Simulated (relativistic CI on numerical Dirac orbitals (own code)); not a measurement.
**Lr44+: q coefficients and field-shift factors**

Calculated at this level of theory: Dirac-Coulomb-Breit CI, separate exchange-only KLI orbitals for each configuration, derivatives by finite differences, unscaled Slater integrals, QED left out (own radial code, finite nucleus).

Configurations in the expansion (outside the closed core [Ar] 3d10 4s2): 4p⁶4d¹⁰4f¹³, 4p⁶4d⁹4f¹⁴, 4p⁶4d¹⁰4f¹²5s, 4p⁶4d¹⁰4f¹¹5s², 4p⁶4d¹⁰4f¹²5p, 4p⁵4d¹⁰4f¹⁴, 4p⁶4d¹⁰4f¹²5d, 4p⁶4d⁹4f¹³5s. Levels of other configurations are missing.

With x = (α/α₀)² − 1 an excitation energy changes as ω = ω₀ + qx; K = 2q/ω₀ is the relative enhancement. Terms are leading LS components, so labels can repeat. The field-shift factor is F = δν/δ⟨r²⟩ for the transition from the lowest level.

Lowest level 4p⁶4d¹⁰4f¹³ ²F°7/2.

| Level | ω₀ (cm⁻¹) | q (cm⁻¹) | F (GHz/fm²) |
| --- | --- | --- | --- |
| 4p⁶4d¹⁰4f¹³ ²F°5/2 | 187255 | 172400 | 38.6 |
| 4p⁶4d¹⁰4f¹²5s ⁴H13/2 | 2541877 | -3.002e+06 | 13600 |
| 4p⁶4d¹⁰4f¹²5s ²H11/2 | 2557911 | -2.993e+06 | 13500 |
| 4p⁶4d¹⁰4f¹²5s ⁴F9/2 | 2561020 | -3.002e+06 | 13600 |
| 4p⁶4d¹⁰4f¹²5s ²F7/2 | 2571293 | -2.996e+06 | 13500 |
| 4p⁶4d¹⁰4f¹²5s ²D5/2 | 2622732 | -2.996e+06 | 13600 |
| 4p⁶4d¹⁰4f¹²5s ²D3/2 | 2625628 | -2.992e+06 | 13500 |
| 4p⁶4d¹⁰4f¹²5s ⁴P1/2 | 2718905 | -2.985e+06 | 13600 |
| 4p⁶4d¹⁰4f¹²5s ⁴H11/2 | 2729311 | -2.827e+06 | 13600 |
| 4p⁶4d¹⁰4f¹²5s ⁴H9/2 | 2730021 | -2.826e+06 | 13600 |
| 4p⁶4d¹⁰4f¹²5s ⁴F7/2 | 2746450 | -2.827e+06 | 13600 |
| 4p⁶4d¹⁰4f¹²5s ²G9/2 | 2750720 | -2.824e+06 | 13600 |
| 4p⁶4d¹⁰4f¹²5s ⁴F5/2 | 2757057 | -2.823e+06 | 13600 |
| 4p⁶4d¹⁰4f¹²5s ²F7/2 | 2759204 | -2.821e+06 | 13600 |
| 4p⁶4d¹⁰4f¹²5s ⁴P5/2 | 2805760 | -2.823e+06 | 13600 |
| 4p⁶4d¹⁰4f¹²5s ⁴F3/2 | 2809466 | -2.822e+06 | 13600 |
| 4p⁶4d¹⁰4f¹²5s ²I13/2 | 2817259 | -2.833e+06 | 13600 |
| 4p⁶4d¹⁰4f¹²5s ²I11/2 | 2819151 | -2.83e+06 | 13600 |
| 4p⁶4d¹⁰4f¹²5s ⁴P3/2 | 2840101 | -2.822e+06 | 13600 |
| 4p⁶4d¹⁰4f¹²5s ²P1/2 | 2851108 | -2.818e+06 | 13600 |
| 4p⁶4d¹⁰4f¹²5s ⁴H7/2 | 2923274 | -2.654e+06 | 13600 |
| 4p⁶4d¹⁰4f¹²5s ²H9/2 | 2932320 | -2.649e+06 | 13600 |
| 4p⁶4d¹⁰4f¹²5s ²D3/2 | 2979101 | -2.657e+06 | 13600 |

At this charge energies of transitions that change n are usually good to better than 1 %, and those within a shell (Δn = 0) to a few per cent.

(1) Which transition from the lowest level has the largest |K|?

## Answers

(1) 4p⁶4d¹⁰4f¹²5s ⁴H13/2 at 2541877 cm⁻¹, K = -2.36.
